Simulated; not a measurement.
Results of a calculation; reference values are marked as such.
Numerical settings for neutral tennessine, [Rn] 5f14 6d10 7s2 7p5. Code: a radial shooting solver on a logarithmic mesh with Libxc functionals. Model: scalar-relativistic Kohn-Sham, BLYP, spin-polarised, spherical densities, finite nucleus; open shells are filled with parallel spins first (spin-orbit coupling, left out, can overturn this in heavy ions); Fermi nuclear charge, rms radius 6.13 fm (estimated from 0.836 A^(1/3) + 0.57 fm). The defaults (mesh step 0.008 in ln r, mesh end at 40 bohr or more with all orbitals vanishing there, Anderson mixing 0.5 over 9 steps, residual threshold near 1e-9 with the energy settled to 1e-9 hartree or 1e-11 of itself, here a cap of 94 iterations) give E = -52890.475 hartree and 7p at -5.776 eV in 14 iterations. Run on one thread of a shared host, so times are rough (Intel(R) Xeon(R) 6975P-C): 0.31 s of CPU time, 0.31 s wall, 14 iterations on 2440 mesh points. Changes against that run (0 stands for a change within the tolerance of the run):

| setting | iterations | converged | E (mhartree) | e(7p) (meV) | CPU (s) |
|---|---|---|---|---|---|
| mesh step in ln r 0.02 | 14 | yes | +0.0073 | 0 | 0.13 |
| mesh step in ln r 0.2 | 4 | no | diverged | - | 0.02 |
| mesh step in ln r 0.03 | 14 | yes | +0.0612 | 0 | 0.09 |
| mesh end (bohr) 5 | 13 | yes | +203 | +3.32e+03 | 0.27 |
| mesh end (bohr) 8 | 14 | yes | +4.08 | +168 | 0.31 |
| residual threshold 1e-16 | 94 | no | 0 | 0 | 0.83 |
| residual threshold 0.1 | 10 | yes | +0.00231 | -0.525 | 0.26 |
| mixing 0.05 | 23 | yes | 0 | 0 | 0.47 |
| linear mixing, mixing 1 | 94 | no | +1.43e+06 | +5.78e+03 | 6.6 |
| linear mixing, mixing 0.05 | 94 | no | -79.9 | -28.3 | 1.9 |
| mixing history 2 | 21 | yes | 0 | 0 | 0.39 |
| iteration cap 8 | 8 | no | -0.00617 | +1.12 | 0.24 |

Settings that end as converged yet miss the energy by more than 1 mhartree: mesh end (bohr) 5 (+0.203 hartree); mesh end (bohr) 8 (+0.00408 hartree). A mesh that ends early acts as a hard wall.
